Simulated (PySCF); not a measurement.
Al2(mu-F)2(F)4 (Al2F6), SMILES [Al]([F])([F])[F].[F][Al]([F])[F] (of the two monomers; the molecule is their bridged dimer), neutral, multiplicity 1. Atoms are numbered in the order given.

```xyz
8

Al     0.0000     0.0000     1.3856
Al     0.0000     0.0000    -1.3856
F     -1.1726     0.0000     0.0000
F      0.0000    -1.4562     2.1496
F      0.0000     1.4562     2.1496
F      1.1726     0.0000     0.0000
F      0.0000    -1.4562    -2.1496
F      0.0000     1.4562    -2.1496
```
Charge 0, spin multiplicity 1.

Geometry optimised at r2SCAN-D4/def2-SVP. The isomer is the one that the SMILES or the coordinates give; other isomers of the formula were not compared.

Level of theory: PySCF with B3LYP/pcSseg-1.

GIAO shieldings, no solvent; atoms alike by connectivity are averaged. δ = σ(ref) − σ: ¹⁹F against CFCl3 (σ = 161.7 ppm), references at their B3LYP-D3(BJ)/def2-TZVP geometries, non-relativistic.

```tsv
nucleus	atoms	count	δ (ppm)
¹⁹F	F3, F6	2	-207.6
¹⁹F	F4, F5, F7, F8	4	-223.3
```
